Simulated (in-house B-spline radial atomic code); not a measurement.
Ionisation energies along the 113-electron series, configuration 1s2 2s2 2p6 3s2 3p6 3d10 4s2 4p6 4d10 4f14 5s2 5p6 5d10 5f14 6s2 6p6 6d10 7s2 7p1/2(1), as differences of self-consistent energies. Dirac energy differences include first-order Breit, QED and recoil terms. NIST's values go from ground level to ground level; the uncertainty of those that are theory runs from under 0.1 % in few-electron ions to several per cent in heavy many-electron ones. Computed with an all-electron radial atomic-structure program (B-spline basis): Dirac-Hartree-Fock, jj configuration that fills j = l - 1/2 first, finite nuclei.

For ions that NIST doesn't list, the configuration is carried over from the isoelectronic series.

| ion | configuration after | ionisation energy (eV) | IE/(q+1)² (eV) | -ε less Coulomb ΔSCF (eV) | Breit and QED recoil part (eV) |
| --- | --- | --- | --- | --- | --- |
| Fl+ | [Rn] 5f14 6d10 7s2 | 16.48 | 4.1203 | 0.33896 | -0.08076 |
| Mc2+ | [Rn] 5f14 6d10 7s2 | 27.30 | 3.0329 | 0.34892 | -0.11249 |
| Lv3+ | [Rn] 5f14 6d10 7s2 | 39.37 | 2.4604 | 0.35573 | -0.14658 |
| Ts4+ | [Rn] 5f14 6d10 7s2 | 52.60 | 2.1042 | 0.36197 | -0.18337 |
| Og5+ | [Rn] 5f14 6d10 7s2 | 66.95 | 1.8598 | 0.36837 | -0.22303 |

Time and hardware: 10 timed runs behind this needed 1.5 to 2.4 s of wall time each (median 1.9 s), on one thread (processor not recorded).
